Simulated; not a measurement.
The numbers below are computed, except where a source is named.
Es, configuration [Xe] 4f14 5d10 5f11 6p6 7s2 7p2 (not the ground configuration).

Level of theory: scalar-relativistic Kohn-Sham, BLYP, spin-polarised, spherical densities, finite nucleus; open shells are filled with parallel spins first (spin-orbit coupling, left out, can overturn this in heavy ions); Fermi nuclear charge, rms radius 5.85 fm (estimated from 0.836 A^(1/3) + 0.57 fm) (a radial shooting solver on a logarithmic mesh with Libxc functionals).

Energy parts (eV):
total: -919509.78
kinetic: 1117368.27
electron-nucleus: -2359639.98
Hartree: 337475.81
exchange-correlation: -14713.87

Orbitals (lengths in bohr, moments of r in powers of bohr; r(max) is where P^2 peaks):
| orbital | occ. | eigenvalue (eV) | r(max) |
|---|---|---|---|
| 1s up | 1 | -139013.0 | 0.007065 |
| 1s down | 1 | -139013.0 | 0.007065 |
| 2s up | 1 | -26764.55 | 0.04297 |
| 2s down | 1 | -26764.53 | 0.04297 |
| 2p up | 3 | -21619.73 | 0.03756 |
| 2p down | 3 | -21619.71 | 0.03756 |
| 3s up | 1 | -6922.592 | 0.1223 |
| 3s down | 1 | -6922.160 | 0.1223 |
| 3p up | 3 | -5518.137 | 0.1269 |
| 3p down | 3 | -5517.678 | 0.1269 |
| 3d up | 5 | -4432.974 | 0.1041 |
| 3d down | 5 | -4432.610 | 0.1041 |
| 4s up | 1 | -1845.880 | 0.2713 |
| 4s down | 1 | -1845.598 | 0.2713 |
| 4p up | 3 | -1388.432 | 0.2936 |
| 4p down | 3 | -1388.198 | 0.2936 |
| 4d up | 5 | -975.1984 | 0.2960 |
| 4d down | 5 | -974.9369 | 0.2961 |
| 4f up | 7 | -554.5779 | 0.2535 |
| 4f down | 7 | -554.1640 | 0.2536 |
| 5s up | 1 | -432.8404 | 0.5533 |
| 5s down | 1 | -431.5410 | 0.5529 |
| 5p up | 3 | -286.7619 | 0.6190 |
| 5p down | 3 | -285.1115 | 0.6185 |
| 5d up | 5 | -146.2049 | 0.6911 |
| 5d down | 5 | -144.2940 | 0.6902 |
| 5f up | 7 | -18.2613 | 0.8428 |
| 5f down | 4 | -16.3983 | 0.8423 |
| 6s up | 0 | -71.3068 | 1.155 |
| 6s down | 0 | -69.6147 | 1.157 |
| 6p up | 3 | -35.9669 | 1.389 |
| 6p down | 3 | -34.7679 | 1.396 |
| 6d up | 0 | -6.7202 | 1.948 |
| 6d down | 0 | -6.0526 | 1.968 |
| 7s up | 1 | -8.1754 | 2.828 |
| 7s down | 1 | -7.4716 | 2.807 |
| 7p up | 2 | -2.8643 | 3.913 |
| 7p down | 0 | -2.1175 | 3.956 |

The highest occupied level is 7p up at -2.864 eV. The configuration is held as typed, so some empty levels lie below it. The density falls to 0.001 e/bohr^3 at r = 5.63 bohr.

Time and hardware: the calculation behind this needed 0.47 s on one thread (processor not recorded).
